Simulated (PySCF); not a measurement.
Molecule: `F[C@@H]1C[C@H]1[SiH3]`, C3H7FSi.

Molfile (atoms numbered from 1):
```
C3H7FSi
     RDKit          3D

 12 12  0  0  0  0  0  0  0  0999 V2000
   -1.6743    0.7684   -1.7452 F   0  0  0  0  0  0  0  0  0  0  0  0
   -0.5247    0.2007   -1.3041 C   0  0  2  0  0  0  0  0  0  0  0  0
   -0.6293   -0.8997   -0.3180 C   0  0  0  0  0  0  0  0  0  0  0  0
   -0.1203    0.4694    0.1111 C   0  0  1  0  0  0  0  0  0  0  0  0
    1.6627    0.7544    0.5905 Si  0  0  0  0  0  4  0  0  0  0  0  0
    0.2324    0.1585   -2.0955 H   0  0  0  0  0  0  0  0  0  0  0  0
    0.0720   -1.7373   -0.3831 H   0  0  0  0  0  0  0  0  0  0  0  0
   -1.6391   -1.1717   -0.0004 H   0  0  0  0  0  0  0  0  0  0  0  0
   -0.8609    1.0659    0.6562 H   0  0  0  0  0  0  0  0  0  0  0  0
    1.8912    0.4028    2.0253 H   0  0  0  0  0  0  0  0  0  0  0  0
    2.0570    2.1803    0.3768 H   0  0  0  0  0  0  0  0  0  0  0  0
    2.5291   -0.1207   -0.2603 H   0  0  0  0  0  0  0  0  0  0  0  0
  1  2  1  0
  2  3  1  0
  3  4  1  0
  4  5  1  0
  4  2  1  0
  2  6  1  6
  3  7  1  0
  3  8  1  0
  4  9  1  1
  5 10  1  0
  5 11  1  0
  5 12  1  0
M  END
```

Spin–spin couplings on one PBE0-D3(BJ)/def2-SVP geometry, PySCF 2.14.0 with density-fitted response routines, gas phase, non-relativistic, equivalent pairs averaged (spin–dipole term only in couplings to heteroatoms); isotopes 29Si, 1H, 13C, 19F; basis pcJ-1.

**Question.** How do the couplings (Hz) change with the functional? Times are CPU seconds on shared hosts with different chips, so compare them loosely.

**Answer.** 
| functional | functions | 1J(Si5,H10) | 1J(C2,H6) | 1J(C3,H8) | 1J(C3,H7) | 1J(C4,H9) | 1J(F1,C2) | 1J(C4,Si5) | core-s |
| --- | --- | --- | --- | --- | --- | --- | --- | --- | --- |
| HF | 209 | -246.9 | 237.0 | 201.8 | 200.5 | 185.3 | -167.4 | -116.4 | 16 |
| LDA | 209 | -170.8 | 160.3 | 134.0 | 133.3 | 125.8 | -313.4 | -44.7 | 16 |
| PBE | 209 | -189.5 | 187.3 | 157.8 | 157.0 | 146.8 | -325.8 | -55.6 | 24 |
| KT2 | 209 | -216.7 | 202.8 | 169.1 | 168.1 | 156.9 | -330.7 | -50.5 | 25 |
| B3LYP | 209 | -211.8 | 202.6 | 171.6 | 170.6 | 158.6 | -295.8 | -67.9 | 29 |
| PBE0 | 209 | -197.5 | 192.8 | 162.2 | 161.6 | 150.3 | -289.9 | -66.2 | 25 |
| B97-2 | 209 | -208.8 | 184.9 | 155.1 | 154.7 | 142.9 | -281.6 | -76.2 | 25 |
| BHandHLYP | 209 | -224.0 | 215.4 | 182.6 | 181.7 | 168.3 | -249.6 | -82.0 | 27 |
| CAM-B3LYP | 209 | -207.6 | 199.8 | 168.6 | 167.7 | 155.6 | -277.0 | -69.6 | 36 |
